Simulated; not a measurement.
The cluster C₈S⁺. Total charge 1; doublet. Geometry PBE0-D4/def2-SVP; atoms count from 1.

Cartesian coordinates in Å:
```
S -1.597 -3.543 3.706
C 1.554 3.423 -3.592
C -0.381 -0.837 0.880
C 1.156 2.555 -2.678
C 0.775 1.717 -1.797
C 0.385 0.858 -0.896
C 0.008 0.028 -0.025
C -0.755 -1.668 1.748
C -1.144 -2.534 2.653
```

The structure comes from a short search, and lower isomers may exist.

(1) Estimate the Mulliken populations from the PBE0/def2-TZVP orbitals of the program.

(2) Where does the spin sit?

(3) And the Mayer bond orders between heavy atoms (over 0.3)?

## Answers

(1) 
| atom | charge (e) | spin (α − β) |
| --- | --- | --- |
| S1 | 0.25 | 0.28 |
| C2 | -0.02 | 0.33 |
| C3 | 0.11 | -0.03 |
| C4 | 0.21 | -0.02 |
| C5 | 0.12 | 0.17 |
| C6 | 0.05 | -0.05 |
| C7 | 0.04 | 0.16 |
| C8 | 0.15 | 0.15 |
| C9 | 0.10 | 0.00 |
Mulliken values depend strongly on the basis.

(2) Summed by element: S 0.28, C 0.72, of 1 unpaired in all. Largest on single atoms: C2 0.33, S1 0.28, C5 0.17.

(3) S1–C9 2.33 (1.53 Å); C2–C4 1.16 (1.32 Å); C3–C7 1.66 (1.31 Å); C3–C8 2.17 (1.26 Å); C4–C5 2.10 (1.27 Å); C5–C6 1.71 (1.30 Å); C6–C7 2.11 (1.26 Å); C8–C9 1.50 (1.31 Å).
